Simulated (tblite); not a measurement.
Parent: `[CH3:1][C@@H:2]1[CH2:3][C@@H:4]1[C:5](=[O:6])[Cl:7]` with C3–C4–C5–O6 -24°, C5H7ClO.

The geometries are computed with GFN2-xTB (gas phase). One conformer each, not checked by frequencies here.

```tsv
coordinate of the parent	value
C1–C2	1.504 Å
C2–C3	1.482 Å
C3–C4	1.518 Å
C4–C5	1.457 Å
C5=O6	1.188 Å
C5–Cl7	1.782 Å
C2–C4	1.530 Å
C1–C2–C3	121.1°
C1–C2–C4	121.4°
C3–C2–C4	60.5°
C2–C3–C4	61.3°
C3–C4–C5	117.7°
C2–C4–C3	58.2°
C2–C4–C5	119.4°
C4–C5–O6	129.4°
C4–C5–Cl7	111.4°
O6–C5–Cl7	119.2°
```

Task: How does the shared frame change in `[CH3:1][CH2:2][C@@:3]1([CH3:4])[CH2:5][C@H:6]1[C:7](=[O:8])[Cl:9]` with C1–C2–C3–C4 -68°, C5–C6–C7–O8 23°, C7H11ClO? Atoms pair as C1 = C4, C2 = C3, C3 = C5, C4 = C6, C5 = C7, O6 = O8, Cl7 = Cl9 (parent first).

Result: 
```
   parent   relative  value in the relative  change
    C1–C2      C4–C3                1.511 Å  +0.007
    C2–C3      C3–C5                1.484 Å  +0.002
    C3–C4      C5–C6                1.519 Å  +0.001
    C4–C5      C6–C7                1.453 Å  -0.004
    C5=O6      C7=O8                1.189 Å  +0.001
   C5–Cl7     C7–Cl9                1.784 Å  +0.002
    C2–C4      C3–C6                1.539 Å  +0.009
 C1–C2–C3   C4–C3–C5                 118.3°    -2.8
 C1–C2–C4   C4–C3–C6                 114.6°    -6.8
 C3–C2–C4   C5–C3–C6                  60.3°    -0.2
 C2–C3–C4   C3–C5–C6                  61.7°    +0.4
 C3–C4–C5   C5–C6–C7                 118.2°    +0.5
 C2–C4–C3   C3–C6–C5                  58.0°    -0.2
 C2–C4–C5   C3–C6–C7                 120.7°    +1.3
 C4–C5–O6   C6–C7–O8                 129.6°    +0.2
C4–C5–Cl7  C6–C7–Cl9                 111.4°     0.0
O6–C5–Cl7  O8–C7–Cl9                 119.0°    -0.2
```

Of the parent's bonds, C2–C4 changes most (+0.009 Å). Bonds of the relative outside the shared frame: C1–C2 1.528, C2–C3 1.515 Å. Point group C1 → C1.

Task: How does the shared frame change in `[CH3:1][C@@:2]1([F:3])[CH2:4][C@H:5]1[C:6](=[O:7])[Cl:8]` with C4–C5–C6–O7 25°, C5H6ClFO? Atoms pair as C1 = C1, C2 = C2, C3 = C4, C4 = C5, C5 = C6, O6 = O7, Cl7 = Cl8 (parent first).

Result: 
```
   parent   relative  value in the relative  change
    C1–C2      C1–C2                1.500 Å  -0.004
    C2–C3      C2–C4                1.480 Å  -0.002
    C3–C4      C4–C5                1.523 Å  +0.005
    C4–C5      C5–C6                1.460 Å  +0.003
    C5=O6      C6=O7                1.190 Å  +0.002
   C5–Cl7     C6–Cl8                1.770 Å  -0.012
    C2–C4      C2–C5                1.530 Å   0.000
 C1–C2–C3   C1–C2–C4                 124.0°    +2.9
 C1–C2–C4   C1–C2–C5                 123.2°    +1.8
 C3–C2–C4   C4–C2–C5                  60.8°    +0.3
 C2–C3–C4   C2–C4–C5                  61.2°    -0.1
 C3–C4–C5   C4–C5–C6                 118.1°    +0.4
 C2–C4–C3   C2–C5–C4                  58.0°    -0.2
 C2–C4–C5   C2–C5–C6                 119.4°     0.0
 C4–C5–O6   C5–C6–O7                 128.2°    -1.2
C4–C5–Cl7  C5–C6–Cl8                 111.9°    +0.5
O6–C5–Cl7  O7–C6–Cl8                 119.9°    +0.7
```

Of the parent's bonds, C5–Cl7 changes most (-0.012 Å). Bonds of the relative outside the shared frame: C2–F3 1.369 Å. Point group C1 → C1.

Task: How does the shared frame change in `[CH3:1][C:2]1([CH3:3])[CH2:4][C@@H:5]1[C:6](=[O:7])[Cl:8]` with C4–C5–C6–O7 -22°, C6H9ClO? Atoms pair as C1 = C1, C2 = C2, C3 = C4, C4 = C5, C5 = C6, O6 = O7, Cl7 = Cl8 (parent first).

Result: 
```json
{"parent": "C1–C2", "relative": "C1–C2", "value in the relative": "1.508 Å", "change": "+0.004"}
{"parent": "C2–C3", "relative": "C2–C4", "value in the relative": "1.484 Å", "change": "+0.002"}
{"parent": "C3–C4", "relative": "C4–C5", "value in the relative": "1.520 Å", "change": "+0.002"}
{"parent": "C4–C5", "relative": "C5–C6", "value in the relative": "1.453 Å", "change": "-0.004"}
{"parent": "C5=O6", "relative": "C6=O7", "value in the relative": "1.189 Å", "change": "+0.001"}
{"parent": "C5–Cl7", "relative": "C6–Cl8", "value in the relative": "1.785 Å", "change": "+0.003"}
{"parent": "C2–C4", "relative": "C2–C5", "value in the relative": "1.537 Å", "change": "+0.007"}
{"parent": "C1–C2–C3", "relative": "C1–C2–C4", "value in the relative": "119.4°", "change": "-1.7"}
{"parent": "C1–C2–C4", "relative": "C1–C2–C5", "value in the relative": "119.4°", "change": "-2.0"}
{"parent": "C3–C2–C4", "relative": "C4–C2–C5", "value in the relative": "60.4°", "change": "-0.1"}
{"parent": "C2–C3–C4", "relative": "C2–C4–C5", "value in the relative": "61.5°", "change": "+0.2"}
{"parent": "C3–C4–C5", "relative": "C4–C5–C6", "value in the relative": "118.2°", "change": "+0.5"}
{"parent": "C2–C4–C3", "relative": "C2–C5–C4", "value in the relative": "58.1°", "change": "-0.1"}
{"parent": "C2–C4–C5", "relative": "C2–C5–C6", "value in the relative": "120.1°", "change": "+0.7"}
{"parent": "C4–C5–O6", "relative": "C5–C6–O7", "value in the relative": "129.6°", "change": "+0.2"}
{"parent": "C4–C5–Cl7", "relative": "C5–C6–Cl8", "value in the relative": "111.3°", "change": "-0.1"}
{"parent": "O6–C5–Cl7", "relative": "O7–C6–Cl8", "value in the relative": "119.1°", "change": "-0.1"}
```

Of the parent's bonds, C2–C4 changes most (+0.007 Å). Bonds of the relative outside the shared frame: C2–C3 1.511 Å. Point group C1 → C1.

Task: How does the shared frame change in `[CH3:1][O:2][C@@:3]1([CH3:4])[CH2:5][C@@H:6]1[C:7](=[O:8])[Cl:9]` with C1–O2–C3–C4 58°, C5–C6–C7–O8 -19°, C6H9ClO2? Atoms pair as C1 = C4, C2 = C3, C3 = C5, C4 = C6, C5 = C7, O6 = O8, Cl7 = Cl9 (parent first).

Result: 
| parent | relative | value in the relative | change |
| --- | --- | --- | --- |
| C1–C2 | C4–C3 | 1.510 Å | +0.006 |
| C2–C3 | C3–C5 | 1.483 Å | +0.001 |
| C3–C4 | C5–C6 | 1.519 Å | +0.001 |
| C4–C5 | C6–C7 | 1.450 Å | -0.007 |
| C5=O6 | C7=O8 | 1.190 Å | +0.002 |
| C5–Cl7 | C7–Cl9 | 1.784 Å | +0.002 |
| C2–C4 | C3–C6 | 1.555 Å | +0.025 |
| C1–C2–C3 | C4–C3–C5 | 120.2° | -0.9 |
| C1–C2–C4 | C4–C3–C6 | 119.0° | -2.4 |
| C3–C2–C4 | C5–C3–C6 | 60.0° | -0.5 |
| C2–C3–C4 | C3–C5–C6 | 62.4° | +1.1 |
| C3–C4–C5 | C5–C6–C7 | 119.1° | +1.4 |
| C2–C4–C3 | C3–C6–C5 | 57.7° | -0.5 |
| C2–C4–C5 | C3–C6–C7 | 119.7° | +0.3 |
| C4–C5–O6 | C6–C7–O8 | 129.4° | 0.0 |
| C4–C5–Cl7 | C6–C7–Cl9 | 111.4° | 0.0 |
| O6–C5–Cl7 | O8–C7–Cl9 | 119.2° | 0.0 |

Of the parent's bonds, C2–C4 changes most (+0.025 Å). Bonds of the relative outside the shared frame: C1–O2 1.415, O2–C3 1.386 Å. Point group C1 → C1.

Timing: 4 of the runs behind this (GFN2-xTB geometry optimisation; inputs of 14 to 20 atoms) took 0.61 to 2.7 s of wall time each, on one thread of various AMD EPYC and Arm Neoverse processors. The hosts were shared with other jobs, which can slow a run.
